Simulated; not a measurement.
`B[CH](Cl)[Zn][F]` + `C=N` → `BN=C` + `[F][Zn][CH2]Cl`  (ligand exchange at a B–C bond)

Computed with an electronic-structure code on PBE0-D4/def2-TZVP structures; ΔE is electronic, products minus reactants. CBS: MP2 limit from def2 TZ/QZ plus the TZ coupled-cluster correction, frozen cores. This one scheme is used for every species. DFT in def2-TZVPP. B3LYP here is the variant with VWN-RPA as its local correlation; programs differ in this. Scalar relativity is left out up to krypton. Each species was taken in one conformer, which may not be the lowest.

```tsv
species	B3LYP-D4 energy (Eh)
`B[CH](Cl)[Zn][F]`	-2404.38198
`C=N`	-94.67558
`BN=C`	-120.16636
`[F][Zn][CH2]Cl`	-2378.92488
```

Task: Work out ΔE.

Result: ΔE = (-120.16636) + (-2378.92488) − (-2404.38198) − (-94.67558) = -0.03368 Eh = -88.4 kJ/mol. CCSD(T)/CBS gives -70.3 kJ/mol.

Largest T1 diagnostic among the species: 0.016.

From PBE to PBE0 (25 % exact exchange), in def2-TZVPP and without D4, ΔE moves by +5.6 kJ/mol. The D4 term adds +4.6 kJ/mol with B3LYP and +2.4 kJ/mol with PBE0; it sums over pairs of atoms, weighted by their polarisabilities, and B3LYP, whose exchange is more repulsive, gets the larger term. In def2-TZVPP, CCSD(T) changes the Hartree–Fock value by +13.0 kJ/mol (the triples alone add +2.8 kJ/mol) and MP2 by +12.9 kJ/mol.

Wall-clock times of runs on species here (5 to 8 atoms): PBE0-D4/def2-TZVPP single point (4 runs), 0.8 to 3.2 s each; PBE0-D4/def2-TZVP vibrational analysis (3 runs), 11 to 62 s each. They ran on 2 to 4 threads of Arm Neoverse V1 or Arm Neoverse V2 (where recorded). Some hosts were shared, so the times are rough. The program was a development build.
